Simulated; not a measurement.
Relaxation of `Cc1csc(-c2sc(-c3sc(-c4sc(-c5sc(-c6sc(-c7sc(-c8sc(-c9sc(-c%10sccc%10C)cc9C)cc8C)cc7C)cc6C)cc5C)cc4C)cc3C)cc2C)c1` with RKS PBE-D4/def2-SVP.

```sh
$ dft run in.yaml --threads 11 --pin off --events-out ev --progress --plain --max-ram 174080MiB --backend cuda --devices 0, --max-vram 75GiB
```

```yaml
crystal:
  periodic: [false, false, false]
  atoms:
    - {symbol: C, position_ang: [-18.114790, 0.896550, 1.117790]}
    - {symbol: C, position_ang: [-16.944670, 0.617990, 0.232690]}
    - {symbol: C, position_ang: [-17.029700, 0.095890, -1.020530]}
    - {symbol: S, position_ang: [-15.493480, -0.099600, -1.764550]}
    - {symbol: C, position_ang: [-14.689600, 0.545200, -0.358330]}
    - {symbol: C, position_ang: [-13.260940, 0.658040, -0.337820]}
    - {symbol: S, position_ang: [-12.305100, -0.326150, -1.415970]}
    - {symbol: C, position_ang: [-10.829840, 0.355640, -0.797440]}
    - {symbol: C, position_ang: [-9.521470, -0.039380, -1.277990]}
    - {symbol: S, position_ang: [-8.603990, -1.257080, -0.439790]}
    - {symbol: C, position_ang: [-7.251420, -1.032120, -1.513550]}
    - {symbol: C, position_ang: [-6.030670, -1.759230, -1.347550]}
    - {symbol: S, position_ang: [-4.539930, -1.068670, -1.937470]}
    - {symbol: C, position_ang: [-3.634800, -2.448550, -1.387700]}
    - {symbol: C, position_ang: [-2.212560, -2.550140, -1.556970]}
    - {symbol: S, position_ang: [-1.167310, -1.213730, -1.160200]}
    - {symbol: C, position_ang: [0.244700, -2.154910, -1.539980]}
    - {symbol: C, position_ang: [1.573850, -1.657880, -1.329760]}
    - {symbol: S, position_ang: [1.952390, -0.812500, 0.143130]}
    - {symbol: C, position_ang: [3.641800, -0.749370, -0.269230]}
    - {symbol: C, position_ang: [4.628230, -0.238790, 0.621430]}
    - {symbol: S, position_ang: [6.305630, -0.271480, 0.134410]}
    - {symbol: C, position_ang: [6.815980, 0.308060, 1.694660]}
    - {symbol: C, position_ang: [8.201340, 0.447660, 2.031200]}
    - {symbol: S, position_ang: [9.357390, 1.045410, 0.872330]}
    - {symbol: C, position_ang: [10.655170, 0.895410, 2.023970]}
    - {symbol: C, position_ang: [11.991950, 1.262700, 1.673140]}
    - {symbol: S, position_ang: [12.269870, 2.508600, 0.485750]}
    - {symbol: C, position_ang: [13.994570, 2.352860, 0.650760]}
    - {symbol: C, position_ang: [14.924340, 3.159150, -0.071670]}
    - {symbol: S, position_ang: [16.631540, 2.818290, 0.094060]}
    - {symbol: C, position_ang: [17.032860, 4.117930, -0.953260]}
    - {symbol: C, position_ang: [15.929170, 4.769460, -1.400110]}
    - {symbol: C, position_ang: [14.715330, 4.234460, -0.908820]}
    - {symbol: C, position_ang: [13.379570, 4.798820, -1.257910]}
    - {symbol: C, position_ang: [14.297080, 1.374460, 1.567610]}
    - {symbol: C, position_ang: [13.182160, 0.754810, 2.153580]}
    - {symbol: C, position_ang: [13.312190, -0.346700, 3.153660]}
    - {symbol: C, position_ang: [10.187170, 0.405670, 3.217530]}
    - {symbol: C, position_ang: [8.804370, 0.145340, 3.233150]}
    - {symbol: C, position_ang: [8.104160, -0.440080, 4.416020]}
    - {symbol: C, position_ang: [5.731120, 0.534190, 2.502820]}
    - {symbol: C, position_ang: [4.491070, 0.236520, 1.910930]}
    - {symbol: C, position_ang: [3.194700, 0.404420, 2.628670]}
    - {symbol: C, position_ang: [3.853440, -1.326430, -1.498550]}
    - {symbol: C, position_ang: [2.696770, -1.846150, -2.103770]}
    - {symbol: C, position_ang: [2.698070, -2.496170, -3.447710]}
    - {symbol: C, position_ang: [-0.105760, -3.408420, -1.964530]}
    - {symbol: C, position_ang: [-1.493460, -3.647630, -1.967700]}
    - {symbol: C, position_ang: [-2.086740, -4.953930, -2.379140]}
    - {symbol: C, position_ang: [-4.462440, -3.368390, -0.802080]}
    - {symbol: C, position_ang: [-5.816570, -2.986770, -0.759640]}
    - {symbol: C, position_ang: [-6.876680, -3.836250, -0.141260]}
    - {symbol: C, position_ang: [-7.532090, -0.070050, -2.448510]}
    - {symbol: C, position_ang: [-8.822390, 0.486210, -2.331320]}
    - {symbol: C, position_ang: [-9.377240, 1.541570, -3.230540]}
    - {symbol: C, position_ang: [-11.092680, 1.279690, 0.169230]}
    - {symbol: C, position_ang: [-12.464180, 1.468660, 0.438630]}
    - {symbol: C, position_ang: [-12.941320, 2.466700, 1.440710]}
    - {symbol: C, position_ang: [-15.604030, 0.872520, 0.607580]}
    - {symbol: H, position_ang: [-19.030420, 0.513340, 0.674520]}
    - {symbol: H, position_ang: [-18.224860, 1.970260, 1.270960]}
    - {symbol: H, position_ang: [-17.971590, 0.429780, 2.091490]}
    - {symbol: H, position_ang: [-17.910130, -0.186310, -1.562510]}
    - {symbol: H, position_ang: [18.064180, 4.317420, -1.169210]}
    - {symbol: H, position_ang: [15.970390, 5.615630, -2.063950]}
    - {symbol: H, position_ang: [12.851280, 5.114930, -0.358280]}
    - {symbol: H, position_ang: [12.761890, 4.053640, -1.759160]}
    - {symbol: H, position_ang: [13.497940, 5.655110, -1.916880]}
    - {symbol: H, position_ang: [15.311250, 1.108800, 1.810910]}
    - {symbol: H, position_ang: [14.256650, -0.866240, 3.009420]}
    - {symbol: H, position_ang: [12.495850, -1.058810, 3.054840]}
    - {symbol: H, position_ang: [13.299850, 0.056570, 4.166980]}
    - {symbol: H, position_ang: [10.810860, 0.264750, 4.080770]}
    - {symbol: H, position_ang: [7.227650, -1.003780, 4.104160]}
    - {symbol: H, position_ang: [7.782410, 0.345020, 5.100330]}
    - {symbol: H, position_ang: [8.778510, -1.101000, 4.956200]}
    - {symbol: H, position_ang: [5.821650, 0.935480, 3.496350]}
    - {symbol: H, position_ang: [3.367290, 0.873050, 3.594000]}
    - {symbol: H, position_ang: [2.505530, 1.021160, 2.052980]}
    - {symbol: H, position_ang: [2.716990, -0.562840, 2.786590]}
    - {symbol: H, position_ang: [4.830790, -1.382260, -1.944930]}
    - {symbol: H, position_ang: [3.402350, -1.987910, -4.103290]}
    - {symbol: H, position_ang: [1.705870, -2.458930, -3.891650]}
    - {symbol: H, position_ang: [3.003590, -3.540160, -3.369040]}
    - {symbol: H, position_ang: [0.619890, -4.156390, -2.228340]}
    - {symbol: H, position_ang: [-1.464500, -5.417200, -3.140820]}
    - {symbol: H, position_ang: [-3.093110, -4.819460, -2.768130]}
    - {symbol: H, position_ang: [-2.135270, -5.634320, -1.528800]}
    - {symbol: H, position_ang: [-4.099320, -4.287070, -0.377160]}
    - {symbol: H, position_ang: [-6.491680, -4.835790, 0.044070]}
    - {symbol: H, position_ang: [-7.748710, -3.907070, -0.789410]}
    - {symbol: H, position_ang: [-7.201350, -3.409950, 0.808110]}
    - {symbol: H, position_ang: [-6.828050, 0.220260, -3.208650]}
    - {symbol: H, position_ang: [-9.188190, 2.530970, -2.813020]}
    - {symbol: H, position_ang: [-8.912620, 1.486050, -4.211690]}
    - {symbol: H, position_ang: [-10.453510, 1.419150, -3.335230]}
    - {symbol: H, position_ang: [-10.313220, 1.822000, 0.675700]}
    - {symbol: H, position_ang: [-12.149700, 3.182290, 1.650280]}
    - {symbol: H, position_ang: [-13.812650, 3.000730, 1.067390]}
    - {symbol: H, position_ang: [-13.208090, 1.972850, 2.375220]}
    - {symbol: H, position_ang: [-15.337790, 1.253930, 1.574830]}
basis:
  gaussian: {orbitals: def2-SVP, fitting: {mean_field: def2-universal-jkfit}}
hamiltonian: {xc: pbe, dispersion: d4}
scf: {lower_state_search: "off"}
output: {orbitals: {seedname: orbitals}}
relax: {f_tol: 0.03, max_steps: 70}
```

Run time 5.6 min (11 threads of AMD EPYC 7R13 on a shared host and a whole NVIDIA H100 80GB HBM3), peak host memory 1.6 GiB.

Positions (Å) and forces (eV/Å) at steps 1, 2 of 70:

```xyz
102
step=1 energy=-160708.9002 eV
C   -18.115    0.897    1.118    0.380   -0.096   -0.357
C   -16.945    0.618    0.233   -0.386    0.278    0.721
C   -17.030    0.096   -1.021    0.288   -0.285   -0.611
S   -15.493   -0.100   -1.765    0.147   -0.037   -0.364
C   -14.690    0.545   -0.358    0.389   -0.204   -0.523
C   -13.261    0.658   -0.338   -0.218   -0.451   -0.506
S   -12.305   -0.326   -1.416    0.004   -0.242   -0.108
C   -10.830    0.356   -0.797    0.241   -0.541   -0.515
C    -9.521   -0.039   -1.278   -0.370   -0.439    0.562
S    -8.604   -1.257   -0.440   -0.130   -0.056    0.183
C    -7.251   -1.032   -1.514    0.066   -0.440    0.468
C    -6.031   -1.759   -1.348    0.096    0.528   -0.222
S    -4.540   -1.069   -1.937    0.082    0.232   -0.070
C    -3.635   -2.449   -1.388    0.376    0.467   -0.296
C    -2.213   -2.550   -1.557   -0.266    0.642    0.190
S    -1.167   -1.214   -1.160   -0.031    0.317    0.112
C     0.245   -2.155   -1.540    0.169    0.642    0.198
C     1.574   -1.658   -1.330   -0.420    0.280    0.424
S     1.952   -0.812    0.143   -0.304   -0.001    0.241
C     3.642   -0.749   -0.269   -0.156    0.261    0.389
C     4.628   -0.239    0.621    0.240   -0.016   -0.471
S     6.306   -0.271    0.134    0.172   -0.126   -0.171
C     6.816    0.308    1.695    0.456   -0.037   -0.431
C     8.201    0.448    2.031   -0.199    0.212   -0.610
S     9.357    1.045    0.872   -0.046    0.077   -0.321
C    10.655    0.895    2.024    0.174    0.243   -0.579
C    11.992    1.263    1.673   -0.402    0.271   -0.351
S    12.270    2.509    0.486   -0.267    0.192   -0.067
C    13.995    2.353    0.651   -0.143    0.301   -0.317
C    14.924    3.159   -0.072    0.299   -0.405    0.260
S    16.632    2.818    0.094    0.128   -0.224    0.144
C    17.033    4.118   -0.953    0.348   -0.461    0.360
C    15.929    4.769   -1.400   -0.295    0.140   -0.115
C    14.715    4.234   -0.909   -0.378    0.481   -0.364
C    13.380    4.799   -1.258    0.470   -0.218    0.134
C    14.297    1.374    1.568   -0.125   -0.119    0.150
C    13.182    0.755    2.154    0.357   -0.514    0.412
C    13.312   -0.347    3.154   -0.088    0.408   -0.377
C    10.187    0.406    3.218   -0.193   -0.080    0.165
C     8.804    0.145    3.233   -0.077   -0.322    0.680
C     8.104   -0.440    4.416    0.249    0.209   -0.450
C     5.731    0.534    2.503   -0.222    0.005    0.067
C     4.491    0.237    1.911   -0.355    0.168    0.537
C     3.195    0.404    2.629    0.477   -0.062   -0.251
C     3.853   -1.326   -1.499   -0.124   -0.119   -0.198
C     2.697   -1.846   -2.104    0.275   -0.203   -0.707
C     2.698   -2.496   -3.448   -0.045    0.206    0.473
C    -0.106   -3.408   -1.965   -0.226   -0.207   -0.091
C    -1.493   -3.648   -1.968    0.022   -0.730   -0.354
C    -2.087   -4.954   -2.379    0.174    0.478    0.130
C    -4.462   -3.368   -0.802   -0.273   -0.106    0.077
C    -5.817   -2.987   -0.760   -0.229   -0.648    0.273
C    -6.877   -3.836   -0.141    0.368    0.291   -0.212
C    -7.532   -0.070   -2.449   -0.245    0.261   -0.170
C    -8.822    0.486   -2.331    0.107    0.505   -0.660
C    -9.377    1.542   -3.231    0.176   -0.366    0.322
C   -11.093    1.280    0.169   -0.247    0.171    0.234
C   -12.464    1.469    0.439    0.143    0.572    0.551
C   -12.941    2.467    1.441    0.131   -0.385   -0.387
C   -15.604    0.873    0.608   -0.315    0.075    0.127
H   -19.030    0.513    0.675   -0.619   -0.196   -0.178
H   -18.225    1.970    1.271   -0.150    0.643    0.174
H   -17.972    0.430    2.091   -0.010   -0.250    0.634
H   -17.910   -0.186   -1.563   -0.811   -0.261   -0.431
H    18.064    4.317   -1.169    0.863    0.198   -0.207
H    15.970    5.616   -2.064    0.033    0.654   -0.521
H    12.851    5.115   -0.358   -0.438    0.241    0.479
H    12.762    4.054   -1.759   -0.474   -0.371   -0.339
H    13.498    5.655   -1.917   -0.032    0.530   -0.401
H    15.311    1.109    1.811    0.792   -0.205    0.211
H    14.257   -0.866    3.009    0.565   -0.364   -0.007
H    12.496   -1.059    3.055   -0.468   -0.483    0.032
H    13.300    0.057    4.167   -0.021    0.118    0.685
H    10.811    0.265    4.081    0.515   -0.109    0.653
H     7.228   -1.004    4.104   -0.548   -0.349   -0.083
H     7.782    0.345    5.100   -0.269    0.417    0.511
H     8.779   -1.101    4.956    0.364   -0.408    0.405
H     5.822    0.935    3.496    0.077    0.307    0.751
H     3.367    0.873    3.594   -0.010    0.283    0.612
H     2.506    1.021    2.053   -0.498    0.396   -0.248
H     2.717   -0.563    2.787   -0.398   -0.546    0.171
H     4.831   -1.382   -1.945    0.776   -0.069   -0.370
H     3.402   -1.988   -4.103    0.424    0.236   -0.470
H     1.706   -2.459   -3.892   -0.552   -0.047   -0.349
H     3.004   -3.540   -3.369    0.175   -0.661   -0.074
H     0.620   -4.156   -2.228    0.593   -0.584   -0.184
H    -1.464   -5.417   -3.141    0.329   -0.379   -0.495
H    -3.093   -4.819   -2.768   -0.634   -0.017   -0.239
H    -2.135   -5.634   -1.529   -0.094   -0.518    0.473
H    -4.099   -4.287   -0.377    0.300   -0.699    0.341
H    -6.492   -4.836    0.044    0.163   -0.637    0.157
H    -7.749   -3.907   -0.789   -0.595   -0.098   -0.317
H    -7.201   -3.410    0.808   -0.283    0.142    0.614
H    -6.828    0.220   -3.209    0.554    0.199   -0.620
H    -9.188    2.531   -2.813    0.071    0.657    0.160
H    -8.913    1.486   -4.212    0.243    0.051   -0.644
H   -10.454    1.419   -3.335   -0.634    0.034   -0.122
H   -10.313    1.822    0.676    0.629    0.396    0.374
H   -12.150    3.182    1.650    0.413    0.474    0.198
H   -13.813    3.001    1.067   -0.583    0.377   -0.110
H   -13.208    1.973    2.375   -0.241   -0.182    0.648
H   -15.338    1.254    1.575    0.257    0.303    0.769
102
step=2 energy=-160709.6875 eV
C   -18.211    0.905    1.124    0.163   -0.059   -0.134
C   -17.032    0.633    0.234   -0.120    0.063    0.275
C   -17.111    0.097   -1.032    0.048   -0.003   -0.239
S   -15.564   -0.038   -1.787    0.086   -0.146   -0.127
C   -14.751    0.574   -0.364    0.128    0.054   -0.153
C   -13.311    0.690   -0.333   -0.085   -0.233   -0.106
S   -12.333   -0.317   -1.379   -0.058   -0.009   -0.154
C   -10.855    0.394   -0.790    0.111   -0.188   -0.034
C    -9.542   -0.003   -1.283   -0.124   -0.125    0.172
S    -8.631   -1.228   -0.443   -0.033   -0.058    0.087
C    -7.269   -1.043   -1.520    0.037   -0.116    0.129
C    -6.051   -1.795   -1.342    0.008    0.145   -0.032
S    -4.546   -1.110   -1.916    0.016    0.086   -0.091
C    -3.640   -2.508   -1.402    0.142    0.130   -0.029
C    -2.212   -2.611   -1.594   -0.114    0.199    0.030
S    -1.161   -1.270   -1.203   -0.035    0.143    0.065
C     0.262   -2.196   -1.597    0.099    0.126    0.053
C     1.593   -1.679   -1.382   -0.136    0.050    0.126
S     1.956   -0.850    0.110   -0.138    0.085    0.126
C     3.655   -0.737   -0.285    0.018   -0.002    0.096
C     4.629   -0.212    0.633    0.059   -0.091   -0.085
S     6.322   -0.273    0.184    0.068    0.000   -0.120
C     6.827    0.335    1.740    0.136   -0.045   -0.068
C     8.221    0.468    2.084   -0.068    0.028   -0.185
S     9.387    1.047    0.918   -0.038    0.066   -0.163
C    10.700    0.898    2.060    0.085    0.055   -0.140
C    12.046    1.259    1.695   -0.128    0.135   -0.050
S    12.324    2.536    0.535   -0.155    0.046   -0.132
C    14.059    2.370    0.656    0.036    0.121   -0.006
C    14.982    3.183   -0.094    0.070   -0.119    0.074
S    16.699    2.851    0.048    0.041   -0.106    0.121
C    17.102    4.157   -0.999    0.127   -0.121    0.051
C    15.980    4.807   -1.450   -0.123    0.053   -0.031
C    14.760    4.266   -0.946   -0.142    0.189   -0.151
C    13.410    4.822   -1.296    0.198   -0.090    0.071
C    14.369    1.385    1.586   -0.029   -0.093    0.014
C    13.251    0.746    2.175    0.187   -0.180    0.158
C    13.378   -0.365    3.178   -0.018    0.169   -0.164
C    10.228    0.412    3.271   -0.084   -0.071    0.074
C     8.833    0.152    3.296    0.012   -0.074    0.291
C     8.130   -0.427    4.491    0.104    0.094   -0.190
C     5.723    0.564    2.545   -0.105    0.008    0.027
C     4.478    0.260    1.940   -0.131    0.115    0.184
C     3.170    0.430    2.657    0.170   -0.031   -0.129
C     3.888   -1.322   -1.525   -0.037    0.017   -0.090
C     2.736   -1.853   -2.157    0.163   -0.116   -0.234
C     2.757   -2.524   -3.501   -0.022    0.126    0.188
C    -0.088   -3.466   -2.025   -0.101   -0.076   -0.082
C    -1.487   -3.714   -2.034    0.050   -0.297   -0.065
C    -2.088   -5.026   -2.446    0.075    0.197    0.051
C    -4.478   -3.431   -0.802   -0.134   -0.063   -0.004
C    -5.843   -3.044   -0.756   -0.075   -0.230    0.129
C    -6.909   -3.897   -0.130    0.125    0.130   -0.100
C    -7.543   -0.071   -2.472   -0.091    0.117   -0.079
C    -8.830    0.521   -2.351    0.071    0.160   -0.269
C    -9.366    1.598   -3.250    0.056   -0.167    0.132
C   -11.128    1.317    0.197   -0.146    0.122    0.089
C   -12.512    1.504    0.467    0.095    0.255    0.215
C   -13.012    2.493    1.481    0.084   -0.139   -0.190
C   -15.681    0.900    0.610   -0.157   -0.003    0.084
H   -19.143    0.519    0.684   -0.181   -0.052   -0.050
H   -18.334    1.989    1.294   -0.050    0.179    0.052
H   -18.073    0.432    2.112   -0.021   -0.072    0.192
H   -18.003   -0.214   -1.577   -0.199   -0.040   -0.098
H    18.149    4.363   -1.226    0.203    0.055   -0.065
H    16.015    5.663   -2.130    0.005    0.170   -0.133
H    12.858    5.142   -0.395   -0.129    0.070    0.132
H    12.781    4.074   -1.810   -0.136   -0.116   -0.097
H    13.513    5.693   -1.962   -0.013    0.159   -0.114
H    15.400    1.120    1.832    0.215   -0.064    0.048
H    14.338   -0.889    3.050    0.164   -0.109    0.013
H    12.561   -1.097    3.073   -0.132   -0.138    0.005
H    13.348    0.024    4.213   -0.010    0.023    0.196
H    10.869    0.262    4.141    0.148   -0.023    0.165
H     7.242   -1.005    4.190   -0.160   -0.100   -0.022
H     7.794    0.364    5.186   -0.086    0.120    0.153
H     8.809   -1.090    5.050    0.100   -0.110    0.127
H     5.807    0.974    3.554    0.019    0.085    0.199
H     3.333    0.892    3.643   -0.010    0.076    0.179
H     2.471    1.068    2.089   -0.152    0.113   -0.076
H     2.667   -0.542    2.813   -0.121   -0.153    0.044
H     4.888   -1.377   -1.964    0.201    0.000   -0.107
H     3.472   -2.020   -4.170    0.127    0.056   -0.147
H     1.761   -2.505   -3.971   -0.144   -0.019   -0.096
H     3.070   -3.580   -3.419    0.054   -0.196   -0.016
H     0.654   -4.223   -2.286    0.167   -0.141   -0.065
H    -1.475   -5.501   -3.229    0.082   -0.114   -0.146
H    -3.114   -4.896   -2.827   -0.183   -0.005   -0.064
H    -2.135   -5.728   -1.594   -0.030   -0.159    0.129
H    -4.109   -4.363   -0.368    0.082   -0.196    0.068
H    -6.529   -4.915    0.045    0.035   -0.188    0.038
H    -7.806   -3.963   -0.769   -0.177   -0.021   -0.082
H    -7.233   -3.488    0.843   -0.083    0.037    0.176
H    -6.829    0.197   -3.256    0.140    0.041   -0.150
H    -9.153    2.600   -2.837    0.032    0.188    0.039
H    -8.906    1.540   -4.250    0.066    0.021   -0.187
H   -10.459    1.512   -3.359   -0.162    0.020   -0.029
H   -10.337    1.866    0.715    0.169    0.112    0.082
H   -12.225    3.228    1.714    0.101    0.139    0.068
H   -13.898    3.034    1.112   -0.173    0.108   -0.030
H   -13.292    1.996    2.427   -0.079   -0.058    0.191
H   -15.410    1.281    1.595    0.076    0.066    0.194
```

Single mean-field runs in def2-SVP are fitted with def2-universal-jkfit.
